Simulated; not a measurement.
Species: Li2+. Configuration: 1s1 (the NIST ground configuration).

Calculated with a radial shooting solver on a logarithmic mesh with Libxc functionals: non-relativistic Kohn-Sham, LDA (Slater exchange, Perdew-Zunger correlation), spin-polarised, spherical densities, point nucleus; open shells are filled with parallel spins first.

Energy parts (hartree):
total: -4.40224
kinetic: 4.38019
electron-nucleus: -8.87891
Hartree: 0.92141
exchange-correlation: -0.82493

Orbitals (lengths in bohr, moments of r in powers of bohr):
orbital  occ.  eigenvalue (hartree)   <r^2>     <r>
1s up       1              -3.74846  0.3483  0.5098
2s up       0              -0.68179   6.041   2.267
2p up       0              -0.63524   4.696   1.962

The highest occupied level is 1s up at -102.00 eV. The electron density at the nucleus is 8.408 e/bohr^3. The spin density at the nucleus is 8.408 e/bohr^3 (1s 8.408), a Fermi contact field of 441 T. Virial ratio -V/T = 2.00503. The density falls to 0.001 e/bohr^3 at r = 1.54 bohr. For comparison, the ionisation energy in NIST's Atomic Spectra Database is 122.45 eV (theoretical). In exact Kohn-Sham theory the highest level is minus the ionisation energy, but local and semilocal functionals leave it too shallow, through self-interaction and a potential that decays too fast; potentials with the right tail come closer.

Run on one thread of a shared host, so times are rough (Arm Neoverse N1): 0.05 s of CPU time, 0.05 s wall, 12 iterations on 2476 mesh points.
